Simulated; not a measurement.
The input (input.yaml):

```yaml
crystal:
  periodic: [false, false, false]
  atoms:
    - { symbol: Ga, position_ang: [0.0, 0.0, 0.0] }
    - { symbol: O, position_ang: [0.0, 0.0, 2.14] }
    - { symbol: H, position_ang: [-0.9095, -0.2814, 2.4771] }
    - { symbol: "N", position_ang: [1.6714, 0.0, -0.965] }
    - { symbol: H, position_ang: [2.138, -0.9179, -1.2168] }
    - { symbol: H, position_ang: [2.1227, 0.9179, -1.2432] }
    - { symbol: O, position_ang: [-1.5501, 0.0, -0.895] }
    - { symbol: H, position_ang: [-2.0598, -0.8467, -0.6865] }
    - { symbol: S, position_ang: [0.1152, 2.4362, 0.8104] }
    - { symbol: H, position_ang: [0.6677, 2.4753, 2.0961] }
    - { symbol: H, position_ang: [0.0598, 1.2648, 1.9608] }
basis:
  gaussian: { orbitals: def2-SVP }
hamiltonian:
  xc: pbe
  dispersion: d4
relax:
  f_tol: 0.15
  max_steps: 25
  restrain:
    - { distance: [0, 8], at: 2.27, k: 30.0 }
    - { distance: [10, 1], at: 1.01, k: 30.0 }
    - { distance: [0, 1], at: 2.99, k: 30.0 }
    - { distance: [10, 8], at: 2.6, k: 30.0 }
```

Launched with:

```bash
$ dft run input.yaml --threads 4 --pin off --max-ram 5120MiB --backend cpu --events-out ev --progress --plain --runs-dir out
```

Hardware: 4 threads of AMD EPYC 9R45 96-Core Processor (Zen 5), on a shared host.

Question: Roughly how long does this run take, and how much memory?

Answer: 9.8 s, with a peak of 0.2 GiB, for 15 ionic steps.
